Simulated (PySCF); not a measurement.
An unknown is described by computed data only.

Formula: C2H9PSn.

* 1H NMR: chemical shifts (computed TMS as zero) by class: 4.44 (3 H), 1.27 (6 H) ppm [GIAO B3LYP/pcSseg-1 (def2-TZVP on Sn)]
* Rotational structure: rotational constants A, B, C: 5.216, 1.480, 1.302 GHz [PBE0-D3(BJ)/def2-SVP]
* Triplet: lowest triplet excitation (Tamm–Dancoff): 4.54 eV [TDA wB97X-D/def2-SVPD]
* Dipole: 1.33 D [wB97X-D/def2-SVPD]
* UV, first state: lowest singlet excitation: 5.59 eV (222 nm, f = 0.266) [TDDFT wB97X-D/def2-SVPD]
* 13C NMR: chemical shifts (computed TMS as zero) by class: 14.2 (2 C) ppm [GIAO B3LYP/pcSseg-1 (def2-TZVP on Sn)]
* Polarisability: 98.4 au [wB97X-D/def2-SVPD]

The electronic properties come from PySCF, for the isolated species, density fitting. Levels stand in brackets. Geometry: PBE0-D3(BJ)/def2-SVP; no solvent, vibrations or thermal averaging. Atoms past krypton carry effective core potentials; spin–orbit coupling is left out. NMR classes are plain means over equivalent atoms (diastereotopic ones count apart unless rotation or inversion swaps them), as if these changed places fast.

Question: Propose a structure and show how it fits.

Answer: 2 carbons fall into 1 class: carbon bonded to P and 3 H (14.2 ppm, 2 C). Hydrogen classes from least to most shielded: 3 H on a tin bonded to P and 3 H (4.44 ppm), 6 H on 2 like atoms (carbon bonded to P and 3 H) (1.27 ppm). By its constants the optimised geometry is an asymmetric top. Structure: Sn(PMe2)H3 (`[H][Sn]([H])([H])[P](C)C`). The assignments are read from this structure; whether some other isomer fits the data as well wasn't checked. NMR values of atoms bound to Sn lack the spin–orbit term that these neighbours bring.

Wall time of the runs with 13 atoms in the input: B3LYP/pcSseg-1 Sn:def2-TZVP NMR shielding, 22 s; PBE0-D3(BJ)/def2-SVP geometry optimisation, 52 s; TDDFT wB97X-D/def2-SVPD, 56 s. They ran on one thread (processor not recorded). The times give a sense of scale, and aren't a controlled comparison.
